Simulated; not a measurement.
Computed with an electronic-structure code on PBE0-D4/def2-TZVP structures; ΔE is electronic, products minus reactants. CCSD(T)/CBS is the MP2 limit (def2-TZVPP, def2-QZVPP) plus CCSD(T) − MP2 in def2-TZVPP, frozen cores. Functionals use def2-TZVPP. B3LYP here is the variant with VWN-RPA as its local correlation; programs differ in this.

Consider the substitution at a C–C bond: `CC(F)(F)Cl` + `FC1N[SiH2]1` → `CN1[SiH2]C1F` + `FC(F)Cl`.

`CC(F)(F)Cl`:

```xyz
8

C    -0.713    0.015    0.403
C     0.624   -0.051   -0.270
F     1.561    0.580    0.456
F     1.031   -1.323   -0.409
Cl    0.593    0.693   -1.888
H    -1.015    1.055    0.519
H    -0.628   -0.454    1.384
H    -1.452   -0.515   -0.195
```

`FC1N[SiH2]1`:

```xyz
8

F     1.778    1.026    0.122
C     0.592    0.441    0.516
N    -0.530    0.757   -0.299
Si   -0.239   -0.918   -0.423
H     0.501    0.564    1.596
H    -1.229    1.443   -0.069
H    -1.110   -1.888    0.285
H     0.237   -1.426   -1.727
```

`CN1[SiH2]C1F`:

Z-matrix (Å, degrees):
```
C
N 1 1.434
H 1 1.097 2 111.3
H 1 1.094 2 111.1 3 -120.8
H 1 1.091 2 109.6 3 119.7
Si 2 1.691 1 154.9 3 -94.7
C 2 1.409 1 128.7 3 50.1
H 6 1.481 2 119.1 1 -99.3
H 6 1.486 2 120.0 1 44.6
F 7 1.390 2 115.5 1 80.7
H 7 1.094 2 118.2 1 -48.0
```

`FC(F)Cl`:

```xyz
5

F    -0.217   -0.907    0.975
C     0.101   -0.050    0.003
F    -0.040   -0.675   -1.168
Cl   -0.974    1.346    0.066
H     1.130    0.288    0.124
```

| level | ΔE (kcal/mol) | difference from CCSD(T)/CBS |
| --- | --- | --- |
| PBE-D4 | 10.9 | -1.9 |
| B3LYP-D4 | 10.7 | -2.1 |
| ωB97X-V | 12.3 | -0.5 |
| ωB97M-V | 12.9 | 0.1 |
| B2PLYP | 11.4 | -1.4 |
| PBE | 11.0 | -1.8 |
| r2SCAN | 13.0 | 0.2 |
| PBE0 | 11.7 | -1.1 |
| B3LYP | 10.9 | -1.9 |
| HF/def2-TZVPP | 11.3 | -1.5 |
| SCS-MP2/def2-TZVPP | 11.4 | -1.4 |
| HF/def2-QZVPP | 11.3 | -1.5 |
| MP2/def2-QZVPP | 12.5 | -0.3 |
| SCS-MP2/def2-QZVPP | 11.8 | -1.0 |
| HF/CBS(def2) | 11.3 | -1.5 |
| MP2/CBS(def2) | 12.8 | 0.0 |
| CCSD(T)/CBS | 12.8 | 0 |

Largest T1 diagnostic among the species: 0.013.

In def2-TZVPP, CCSD(T) changes the Hartree–Fock value by +0.8 kcal/mol (the triples alone add +0.1 kcal/mol) and MP2 changes it by +0.8 kcal/mol.

CCSD(T)/CBS has its own doubt, a few kJ/mol and more with outer-core shells, so smaller differences from it don't rank the levels.

Wall-clock times of runs on species here (5 to 11 atoms): PBE-D4/def2-TZVPP single point (4 runs), 1.6 to 2.6 s each; B3LYP-D4/def2-TZVPP single point (4 runs), 2.4 to 4.6 s each; B97M-V/def2-TZVPP single point (3 runs), 5.5 to 9.5 s each; wB97M-V/def2-TZVPP single point (4 runs), 6.5 to 12 s each; PBE0-D4/def2-TZVP relaxation (4 runs), 13 to 71 s each; PBE0-D4/def2-TZVP vibrational analysis (3 runs), 28 to 98 s each. They ran on 2 to 4 threads of Arm Neoverse V1 or Intel Xeon Platinum 8175M (where recorded). Some hosts were shared, and the program was a development build.
